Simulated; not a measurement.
Geometry optimisation, UHF/def2-SVP.

Input:

```yaml
crystal:
  periodic: [false, false, false]
  atoms:
    - { symbol: Zr, position_ang: [0.0, 0.0, 0.0] }
    - { symbol: F, position_ang: [0.0, 0.0, 2.23] }
    - { symbol: O, position_ang: [1.952, 0.0, -0.6893] }
    - { symbol: H, position_ang: [2.2684, -0.9521, -0.806] }
    - { symbol: O, position_ang: [-0.975, 1.6891, -0.6893] }
    - { symbol: H, position_ang: [-1.9328, 1.4584, -0.9117] }
    - { symbol: O, position_ang: [-0.975, -1.6891, -0.6893] }
    - { symbol: H, position_ang: [-1.4296, -2.1548, 0.0831] }
    - { symbol: "N", position_ang: [0.0, 0.0, 3.81] }
    - { symbol: H, position_ang: [-0.496, -0.7725, 4.34] }
    - { symbol: H, position_ang: [0.496, 0.7725, 4.34] }
magnetization:
  spin_polarized: true
  initial_magnetization: 1
basis:
  gaussian: { orbitals: def2-SVP }
hamiltonian:
  xc: hf
relax:
  f_tol: 0.15
  max_steps: 25
  restrain:
    - { distance: [1, 8], at: 2.48, k: 30.0 }
    - { distance: [0, 1], at: 1.98, k: 30.0 }
output:
  orbitals: {}
```

Launched with:

```bash
$ dft run input.yaml --threads 4 --pin off --max-ram 5120MiB --backend cpu --events-out ev --progress --plain --runs-dir out
```

**Question.** Where does it end, and by what steps?

**Answer.** The run ended unconverged. The restraints hold the end off the free minimum; the threshold counts their pulls, which the force column leaves out. Restrained pairs: F2–N9 (1.58 → 2.49 Å), Zr1–F2 (2.23 → 1.97 Å). After 24 steps the energy has fallen by 7.095 eV (the restraints' own energy left out); F2 moved furthest, 1.32 Å. The start is strongly strained (largest force component 12 eV/Å).

```json
{"step": "0", "energy less start (eV)": "0.0000", "largest force component (eV/Å)": "11.971", "accepted": "yes"}
{"step": "1", "energy less start (eV)": "-3.1659", "largest force component (eV/Å)": "5.798", "accepted": "yes"}
{"step": "2", "energy less start (eV)": "-4.4624", "largest force component (eV/Å)": "1.339", "accepted": "yes"}
{"step": "3", "energy less start (eV)": "-5.2544", "largest force component (eV/Å)": "2.283", "accepted": "yes"}
{"step": "4", "energy less start (eV)": "-6.0434", "largest force component (eV/Å)": "2.181", "accepted": "yes"}
{"step": "5", "energy less start (eV)": "-6.2660", "largest force component (eV/Å)": "3.475", "accepted": "yes"}
{"step": "6", "energy less start (eV)": "-6.6038", "largest force component (eV/Å)": "0.920", "accepted": "yes"}
{"step": "7", "energy less start (eV)": "-6.7483", "largest force component (eV/Å)": "1.195", "accepted": "yes"}
{"step": "8", "energy less start (eV)": "-6.8622", "largest force component (eV/Å)": "1.130", "accepted": "yes"}
{"step": "9", "energy less start (eV)": "-6.9038", "largest force component (eV/Å)": "1.112", "accepted": "yes"}
{"step": "10", "energy less start (eV)": "-6.9074", "largest force component (eV/Å)": "1.079", "accepted": "yes"}
{"step": "11", "energy less start (eV)": "-6.9245", "largest force component (eV/Å)": "1.035", "accepted": "no"}
{"step": "12", "energy less start (eV)": "-6.9128", "largest force component (eV/Å)": "1.040", "accepted": "yes"}
{"step": "13", "energy less start (eV)": "-6.9253", "largest force component (eV/Å)": "1.011", "accepted": "yes"}
{"step": "14", "energy less start (eV)": "-6.9392", "largest force component (eV/Å)": "1.012", "accepted": "no"}
{"step": "15", "energy less start (eV)": "-6.9312", "largest force component (eV/Å)": "0.977", "accepted": "yes"}
{"step": "16", "energy less start (eV)": "-6.9384", "largest force component (eV/Å)": "0.949", "accepted": "yes"}
{"step": "17", "energy less start (eV)": "-6.9532", "largest force component (eV/Å)": "0.924", "accepted": "yes"}
{"step": "18", "energy less start (eV)": "-6.9573", "largest force component (eV/Å)": "0.892", "accepted": "yes"}
{"step": "19", "energy less start (eV)": "-6.9873", "largest force component (eV/Å)": "0.814", "accepted": "yes"}
{"step": "20", "energy less start (eV)": "-6.9957", "largest force component (eV/Å)": "0.797", "accepted": "yes"}
{"step": "21", "energy less start (eV)": "-7.0010", "largest force component (eV/Å)": "0.775", "accepted": "yes"}
{"step": "22", "energy less start (eV)": "-7.0050", "largest force component (eV/Å)": "0.766", "accepted": "yes"}
{"step": "23", "energy less start (eV)": "-7.0556", "largest force component (eV/Å)": "0.730", "accepted": "yes"}
{"step": "24", "energy less start (eV)": "-7.0952", "largest force component (eV/Å)": "0.860", "accepted": "yes"}
```

```xyz
11
Properties=species:S:1:pos:R:3
Zr -0.320 0.090 0.359
F -0.755 1.060 2.016
O 1.568 -0.022 -0.003
H 2.480 -0.221 -0.122
O -1.091 1.216 -0.999
H -1.445 1.727 -1.702
O -1.187 -1.624 0.232
H -1.489 -2.515 0.203
N 0.480 -0.672 3.318
H -0.373 -0.719 3.887
H 1.039 0.031 3.829
```

Time of the run: 45 s on 4 threads of Intel(R) Xeon(R) Platinum 8488C (Sapphire Rapids), with other jobs on the host, peak memory 0.4 GiB.
